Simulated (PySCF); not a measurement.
An unknown shows these calculated signals:

1H NMR (400 MHz, computed): δ 8.13 (m, 1H), 8.08 (d, 1H), 7.70 (d, 1H), 7.68 (m, 1H), 6.84 (m, 1H), 6.71 (m, 1H).

13C{1H} NMR (computed): δ 137.4 (C), 131.4 (CH), 127.6 (CH), 127.2 (CH), 125.9 (CH), 123.1 (CH), 118.4 (CH).

Method: NMR shieldings at B97-2/pcSseg-2/GIAO, coordinates at the PBE0-D3(BJ)/def2-TZVP level, in PySCF 2.14.0 with density-fitted response routines (isolated molecule, one computed conformer, non-relativistic).

References, each an isolated molecule treated in the same way: TMS for 1H and 13C.

Question: Which of these does the molecule contain: a CF3 group, a carboxylic acid, an amide, a heteroaromatic ring?

Answer: 
- A CF3 group: no.
- A carboxylic acid: no.
- An amide: no.
- A heteroaromatic ring: yes.

The data belong to `c1ccn2cncc2c1`, C7H6N2; they needn't prove each group on their own.

Carbon signals by region: 7 in the sp2 and nitrile region (100–160 ppm).

Shifts are as computed. Against solution values, carbons near 30 ppm lie about +3 ppm off and those near 130 ppm about +7 ppm. Of 1309 compounds with measured shifts, 239 miss one by over three times the rms of a fit or turn the order of signals round; such compounds aren't used in these exercises. No couplings were computed; multiplicities are counted from neighbouring protons, with m where these are inequivalent, close in shift, in a saturated or five-membered ring or joined by F or P, and br s for small geminal =CH2 splittings.

Time and hardware: the B97-2/pcSseg-2 NMR shielding run behind this (15 atoms in its input) took 2.2 min of wall time on 2 threads of Intel Xeon at 2.5 GHz, with a peak memory of 2.7 GiB. The host was shared with other jobs.
